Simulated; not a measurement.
Species: Er10+. Configuration: [Kr] 4d10 4f(5/2: 6, 7/2: 2) 5s2 5p(1/2: 1, 3/2: 1) (not the ground configuration). Calculated with a radial shooting solver on a logarithmic mesh with Libxc functionals: Dirac Kohn-Sham, BLYP, spin-unpolarised, spherical densities, finite nucleus; Fermi nuclear charge, rms radius 5.2516 fm.

Normalised radial functions P(r) = r R(r) (large component), r in bohr:

```
   r/bohr * 4d5/2, o 5p3/2 (the largest magnitude, 1.43, reaches the edge; | marks zero, & curves that meet)
0.0008425                             &
 0.001106                             &
 0.001452                             &
 0.001905                             &
 0.002501                             &
 0.003283                             &
 0.004309                             &
 0.005656                             &
 0.007423                             *o
 0.009744                             *o
  0.01279                             * o
  0.01679                             * o
  0.02204                             |* o
  0.02892                             | * o
  0.03796                             |  * o
  0.04983                             |    &
  0.06489                             |   o   *
  0.08517                             |o          *
   0.1118                         o   |              *
   0.1467                      o      |               *
   0.1926                      o      |         *
   0.2528                            &|
   0.3318             *               |       o
   0.4356   *                         |          o
   0.5717  *                          |    o
   0.7504         *           o       |
    0.985          o        *         |
    1.293         o               *   |
    1.697                 o          *|
    2.228                        o    *
    2.924                            o*
    3.838                             &
```

4d5/2: eigenvalue -348.36 eV, 1 radial node at r = 0.247 bohr, <r> = 0.574 bohr, 90 % of the charge inside 0.858 bohr. 5p3/2: eigenvalue -174.49 eV, 3 radial nodes at r = 0.0899, 0.260, 0.642 bohr, <r> = 1.22 bohr, 90 % of the charge inside 1.73 bohr.

Run time: the calculation behind this took 0.16 s of wall time on one thread (processor not recorded).
